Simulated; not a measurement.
# Reading a saddle point

A first-order saddle point of SiH$_{4}$SF$_{2}$, closed shell, PBE0-D4/def2-TZVP, with one imaginary mode of 1008i cm⁻¹:

```
8
angstrom
Si -0.5194 0.2332 0.3882
S 1.6754 0.3804 -0.5874
F -2.0565 -0.1995 0.5902
F -0.7178 1.7783 0.1005
H 0.0278 -0.3114 1.6374
H 0.2024 -0.4152 -1.0964
H -0.7076 -0.7021 -1.0129
H 2.0956 -0.7635 -0.0194
```

Program: an electronic-structure code. Basis: def2-TZVPP and def2-QZVPP. Cores are frozen in the correlated methods. Extrapolation: Hartree–Fock as exp(−7.88 √X), correlation as X^−2.97.

Q: Which contacts change along the imaginary mode, and what lies on either side? (Judge from chemistry; the calculation decides.)

A: Computed: The step is SiH₂SF₂ ([F][SiH]([F])[SH]) + H₂ → SiH₂F₂ ([F][SiH2][F]) + H₂S, with the molecules in contact on both sides. Shortening one way: Si1–H7, S2–H6; lengthening the same way: Si1–S2, H6–H7.
```csv
pair,one side (Å),saddle (Å),other side (Å)
Si1–H7,3.67,1.70,1.47
S2–H6,3.83,1.75,1.34
Si1–S2,2.11,2.41,3.44
H6–H7,0.75,0.96,3.95
```

Q: Which side is lower, and how far does the saddle lie above each? (An estimate is asked for; the value comes from the calculation.)

A: The calculation gives: The side with Si1–S2, H6–H7 short is lower by 36.3 kJ/mol; the saddle lies 238.4 kJ/mol above it and 202.1 kJ/mol above the other (CCSD(T) at an estimated basis limit (MP2 extrapolated from triple and quadruple zeta, plus CCSD(T) − MP2 in triple zeta); electronic energies).

T1 diagnostic: at most 0.013.

Labels in which every atom is bracketed show which atoms are joined, not bond orders.

For scale, one of the runs: CCSD(T)/def2-TZVPP, 202 basis functions, launched by `dft run in.yaml --threads 4 --pin off --events-out ev --progress --plain --max-ram 9574MiB`. Hardware: 4 CPU threads of an Arm Neoverse V2, shared host. Wall time 50 s; peak host memory 2.5 GiB.
